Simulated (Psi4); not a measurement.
**Vertical ionisation from total energies**

System: F₃Sc, singlet, geometry from GFN2-xTB (such geometries of metal compounds can be far from the true shape). Level: Psi4 1.11 with B3LYP/3-21G. Sums are taken with unrounded values, so a last digit can differ.

Total energies at one geometry, open shells unrestricted:

| state | E (Eh) |
|---|---|
| charge +0, multiplicity 1 | -1055.18664 |
| charge +1, multiplicity 2 | -1054.73018 |
| charge +0, multiplicity 3 | -1054.95301 |

Task: Work out the vertical ionisation energy, the singlet-triplet gap.

Result: IP = E(+1) - E(0) = 0.45645 Eh × 27.2114 eV/Eh = 12.42 eV. The triplet lies 0.23362 Eh = 6.36 eV above the singlet. All are values of this method in this basis, for the states on which the SCF converged; none is measured.
